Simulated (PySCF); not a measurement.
## Ionisation of 3-fluoroaniline

System: `Nc1cccc(F)c1` (C6H6FN). Numbering: `[NH2:1][c:2]1[cH:3][cH:4][cH:5][c:6]([F:7])[cH:8]1` These are map numbers, not IUPAC locants.

Computed at ωB97X-D3(BJ)/ma-def2-TZVP // PBE0-D3(BJ)/def2-SVP with PySCF (density fitting, grid level 2). The prefix ma- adds one diffuse s and one diffuse p function on all atoms but H. Zero-point and thermal terms (298.15 K, 1 bar) come from unscaled PBE0-D3(BJ)/def2-SVP harmonic frequencies, with soft modes damped to free rotors in the entropy.

Frontier levels of the parent: HOMO -8.30 eV, LUMO 0.97 eV.

Oxidation to the radical cation:
* Vertical ionisation energy (electronic): 8.10 eV
* Adiabatic ionisation energy (with zero-point energy): 7.85 eV
* Adiabatic, electronic part: 7.84 eV
* Vertical gap at the product's structure: 7.61 eV
* Inner reorganisation energy (four-point): 483 meV
* Relaxation of product / of parent: 259 / 223 meV
* ⟨S²⟩ of the product: 0.794
* Largest spin populations: C5 0.44, N1 0.32, C3 0.31, C4 -0.15
* Largest changes of atomic charge: N1 0.20, C5 0.16, C3 0.11
* Distances that move most (Å): N1–C2 1.377 → 1.327; C2–C3 1.408 → 1.441; C5–C6 1.390 → 1.421; C6–F7 1.335 → 1.305
* Potential in water: 5.57 V absolute, 1.05 V against Fc+/Fc computed at 4.52 V (solvation -29 → -247 kJ/mol)

Solvents are IEF-PCM continua (electrostatics only, gas-phase structures); absolute potentials refer to an electron at rest in vacuum. Fc+/Fc in water, 4.52 V, is ωB97X-D3(BJ)/ma-def2-TZVP on PBE0-D3(BJ)/def2-SVP structures with GFN2-xTB thermal terms. Benchmark calculations put it near 5.0 V in acetonitrile and DMSO, so it is about 0.5 V low, and the value against it can read up to that much too high.

Measured values (NIST Chemistry WebBook, evaluated or the median of agreeing entries): vertical ionisation energy 8.32 eV (computed 8.10, difference -0.23).

Structures, frequencies and single points took 29 min of wall time on 1 thread of Arm Neoverse V1 (shared host), launched as `OMP_NUM_THREADS=1 python redox_run.py task.json out`.

Differences come from unrounded values, so a last digit can differ from that of the printed terms.
